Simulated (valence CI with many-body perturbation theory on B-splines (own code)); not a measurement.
Hyperfine factors and g values of Fl¹⁰⁸⁺

Calculated by valence CI with perturbative core correlation (CI+MBPT): four valence electrons over a frozen Dirac-Fock core [He], a basis of 11 s, 11 p, 9 d, 7 f, 5 g, 2 h, 1 i functions for each j, with the one-electron correlation potential Σ1 (screened to all orders), the two-electron term Σ2, the three-electron term Σ3, Breit, model QED; selected single and double excitations, second order for the rest (own B-spline code, finite nucleus).

The last digits are not significant, and no measured levels were compared; by estimate large intervals hold to a few tenths of a per cent, small ones and those within an open d or f shell to about a per cent. Among the levels kept, up to 320 cm⁻¹ of a level comes from second order outside the variational space, and about a tenth of that is noise between levels of different J, which matters for small intervals. The start configuration was taken from a lighter ion of the sequence.

A/g_I is the dipole constant over the nuclear g factor μ/I (μ in nuclear magnetons, uniformly magnetised nucleus), B/Q the quadrupole constant per barn. Both hold the static response of the core; the bare values leave it out. Large factors of s and p1/2 electrons are usually good to 5 to 10 %; those of open d and f shells near neutrality can be off by tens of per cent, and small factors of p3/2, d and f electrons come from cancelling terms and can be off by a factor of two or in sign, in half-filled shells by more. B is blank for J = 1/2, where it vanishes, and for nearly pure S terms. Energies count from the lowest level. Levels with J = 0 are left out.

Levels are named by their leading jj configuration (3d3/2^4 stands for four electrons in 3d with j = 3/2), which in mixed levels can hold well under half, so a name can repeat and another be missing. Letters in brackets count levels of one name in rising energy.

```tsv
Level	E (Ry)	g	A/g_I (MHz)	A/g_I bare	B/Q (MHz/b)	B/Q bare
(2s^2 2p1/2 2p3/2) J=1	913.2	1.425	-2.78e+07	-2.77e+07	3990000	4000000
(2s^2 2p1/2 2p3/2) J=2	913.7	1.063	3.50e+07	3.50e+07	7850000	7860000
(2s 2p1/2^2 2p3/2) J=2	951.6	1.403	7.73e+07	7.66e+07	7890000	7900000
(2s 2p1/2^2 2p3/2) J=1	964.2	1.086	-7.03e+07	-6.94e+07	4180000	4180000
(2s^2 2p3/2^2) J=2	1837.9	1.242	3610000	3670000	147000	147000
(2s 2p1/2 2p3/2^2) J=2 [a]	1864.2	1.498	4.79e+07	4.74e+07	469000	469000
(2s 2p1/2 2p3/2^2) J=3	1866.6	1.225	7.40e+07	7.36e+07	-7080	-7130
(2s 2p1/2 2p3/2^2) J=2 [b]	1881.3	0.979	-5620000	-5170000	-320000	-320000
(2s 2p1/2 2p3/2^2) J=1 [a]	1881.7	1.253	-4.29e+07	-4.24e+07	-4120000	-4120000
(2s 2p1/2 2p3/2^2) J=1 [b]	1881.9	1.206	1.56e+08	1.55e+08	3720000	3730000
(2p1/2^2 2p3/2^2) J=2	1922.4	1.245	3400000	3580000	142000	143000
(2s^2 2p1/2 3s) J=1	2369.6	1.230	1.08e+08	1.08e+08	-33700	-33800
(2s^2 2p1/2 3p1/2) J=1	2379.3	0.561	8.50e+07	8.48e+07	-8270	-8280
(2s 2p1/2^2 3s) J=1	2406.0	1.907	1.93e+08	1.91e+08	5920	5920
(2s 2p1/2^2 3p1/2) J=1	2417.5	1.239	1.70e+08	1.68e+08	-10900	-10900
(2s^2 2p1/2 3p3/2) J=2	2652.9	1.100	3.33e+07	3.33e+07	2700000	2700000
(2s^2 2p1/2 3p3/2) J=1	2653.2	1.488	-3.10e+07	-3.09e+07	1360000	1360000
(2s^2 2p1/2 3d3/2) J=2	2661.1	0.698	3.30e+07	3.29e+07	526000	528000
(2s^2 2p1/2 3d3/2) J=1	2662.9	0.821	-3.17e+07	-3.17e+07	263000	264000
(2s 2p1/2^2 3p3/2) J=2	2689.4	1.438	7.56e+07	7.49e+07	2690000	2690000
(2s 2p1/2^2 3p3/2) J=1	2690.8	1.148	-7.34e+07	-7.27e+07	1370000	1370000
(2s 2p1/2^2 3d3/2) J=2	2697.8	1.040	7.54e+07	7.47e+07	504000	505000
(2s 2p1/2^2 3d3/2) J=1	2697.9	0.481	-7.42e+07	-7.35e+07	254000	255000
(2s^2 2p1/2 3d5/2) J=3	2715.5	1.056	2.18e+07	2.18e+07	458000	459000
(2s^2 2p1/2 3d5/2) J=2	2715.5	1.272	-2.12e+07	-2.12e+07	387000	388000
(2s 2p1/2^2 3d5/2) J=3	2750.9	1.282	5.02e+07	4.97e+07	454000	456000
(2s 2p1/2^2 3d5/2) J=2	2752.8	1.043	-4.97e+07	-4.92e+07	364000	365000
(2s 2p3/2^3) J=2	2799.2	1.392	7.81e+07	7.75e+07	-8100000	-8110000
(2s 2p3/2^3) J=1	2811.8	1.093	-7.11e+07	-7.02e+07	-3830000	-3840000
(2p1/2 2p3/2^3) J=1	2843.4	1.425	-2.83e+07	-2.80e+07	-4000000	-4010000
(2p1/2 2p3/2^3) J=2	2843.9	1.060	3.51e+07	3.52e+07	-8150000	-8160000
```

Timing: the calculation behind this needed 3.3 min of wall time on one thread of Intel Xeon Platinum 8375C (Ice Lake). The host was shared with other jobs.
